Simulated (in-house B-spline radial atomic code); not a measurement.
Inner levels of copernicium as electrons are removed. A shift is the extra binding of the orbital against the neutral atom ([Rn] 5f14 6d10 7s2). The density at the nucleus is averaged over the nuclear charge. Computed with a B-spline radial code for spherical atoms: Dirac-Hartree-Fock, jj configuration that fills j = l - 1/2 first, finite nuclei.

For ions that NIST doesn't list, the configuration is carried over from the isoelectronic series.

A number in brackets counts the electrons of a j subshell.

| ion | configuration | shift of 1s1/2 (eV) | radius of 1s1/2 (bohr) | Σ<r²> (bohr²) | change of density at nucleus (bohr⁻³) |
| --- | --- | --- | --- | --- | --- |
| Cn105+ | [He] 2s2 2p1/2(2) 2p3/2(1) | 14805.7 | 0.0098009 | 0.0088379 | -1.68712e+06 |
| Cn106+ | [He] 2s2 2p1/2(2) | 15564.6 | 0.0097975 | 0.0065317 | -1.64836e+06 |
| Cn107+ | [He] 2s2 2p1/2(1) | 16726.4 | 0.0097867 | 0.0052674 | -2.07743e+06 |
| Cn108+ | [He] 2s2 | 17900.6 | 0.0097756 | 0.0040349 | -2.52061e+06 |
| Cn109+ | [He] 2s1 | 18795.6 | 0.0097748 | 0.0021437 | -4.91594e+06 |
| Cn110+ | 1s2 | 19696.2 | 0.0097691 | 0.0002785 | -7.34714e+06 |
| Cn111+ | 1s1 | 22435.3 | 0.009717 | 0.00013776 | -1.80358e+07 |

Run times: 8 timed runs behind this needed 0.06 to 2.6 s of wall time each (median 0.15 s), on one thread (processor not recorded).
